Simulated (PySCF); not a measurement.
A geometry optimisation on `CC(=C)[SiH2][C@@H]([SiH2]Cl)[SiH3]`.

Computed with PBE0-D3(BJ)/def2-SVP geometry optimisation, gas phase (PySCF 2.14.0). Start geometry: GFN2-xTB. The input is one job of a driver script: a line of settings, then coordinates in Å.

Input:
```
{"job": {"xc": "PBE0", "basis": "def2-SVP", "d3": "d3bj", "grid": 1, "kind": "geom"}, "charge": 0, "multiplicity": 1}
C      2.220060    -1.019690     0.978307
C      1.851965    -0.039477     0.164643
C      2.556351     1.282692     0.181853
Si     0.419735    -0.248052    -1.053582
C     -1.201186    -0.541301    -0.089472
Si    -2.660153    -0.917933    -1.259364
Si    -1.549821     0.862664     1.136334
Cl    -3.206295     0.449716     2.217590
H      3.029765    -0.912394     1.685424
H      1.731335    -1.979974     0.969638
H      3.314797     1.319292     0.961872
H      3.035133     1.458522    -0.780789
H      1.842322     2.088560     0.345266
H      0.304106     0.970842    -1.865103
H      0.686916    -1.394703    -1.933482
H     -1.043012    -1.446824     0.504855
H     -2.954539     0.268830    -2.065266
H     -2.285984    -2.023275    -2.145849
H     -3.845283    -1.308238    -0.494551
H     -1.794177     2.125942     0.440455
H     -0.460957     1.021747     2.100751
```

Task: What does the run print?

Result: 
```
step   0  E = -1487.73464059  max force = 0.019265
step   1  E = -1487.73955850  max force = 0.009894
step   2  E = -1487.74007609  max force = 0.004998
step   3  E = -1487.74026224  max force = 0.001178
step   4  E = -1487.74034684  max force = 0.002101
step   5  E = -1487.74048516  max force = 0.002205
step   6  E = -1487.74114436  max force = 0.005450
step   7  E = -1487.74060667  max force = 0.006506
step   8  E = -1487.74156213  max force = 0.002938
step   9  E = -1487.74168146  max force = 0.001774
step  10  E = -1487.74179068  max force = 0.000622
step  11  E = -1487.74186416  max force = 0.000460
step  12  E = -1487.74188396  max force = 0.000651
step  13  E = -1487.74190669  max force = 0.000698
step  14  E = -1487.74190728  max force = 0.000698
step  15  E = -1487.74189866  max force = 0.000521
step  16  E = -1487.74189656  max force = 0.000321
step  17  E = -1487.74189645  max force = 0.000147
step  18  E = -1487.74189684  max force = 0.000101
optimisation converged
```

Energies in Eh; «max force» is the largest Cartesian gradient component in Eh/bohr.

Task: Give the first gradient maximum in eV/Å.

Result: With 1 Eh/bohr = 51.422 eV/Å, 0.991 eV/Å.

Task: At which steps does the energy rise by more than 1e-5 Eh?

Result: At step 7 (+0.54 mEh).

Summary of the converged run: final energy -1487.74190 Eh after 18 steps; dipole 2.12 D.

Task: Give the final coordinates.

Result: 0.483 Å rms from the input after alignment:
```
atom  x, y, z in Å
C1     0.6798   -0.4549    4.4151
C2    -0.0584    0.5112    3.8490
C3     0.2395    1.9686    4.0612
Si4   -1.5145    0.0061    2.7675
C5    -3.1586    0.0012    3.7110
Si6   -4.5989   -0.2352    2.5052
Si7   -3.3949    1.4983    4.7935
Cl8   -5.3458    1.5435    5.5110
H9     1.5269   -0.2205    5.0722
H10    0.4769   -1.5175    4.2454
H11    1.1048    2.1141    4.7260
H12    0.4518    2.4709    3.1030
H13   -0.6161    2.5057    4.5043
H14   -1.6436    0.9572    1.6173
H15   -1.2799   -1.3741    2.2458
H16   -3.1320   -0.8784    4.3811
H17   -4.9881    1.0867    1.9274
H18   -4.1705   -1.1284    1.3830
H19   -5.7753   -0.8519    3.1828
H20   -3.1829    2.7525    4.0154
H21   -2.4935    1.4758    5.9788
```

The run took about 9 min of CPU time (one thread, shared machine).
Labels such as C1 count atoms from 1, the log's own numbers from 0.
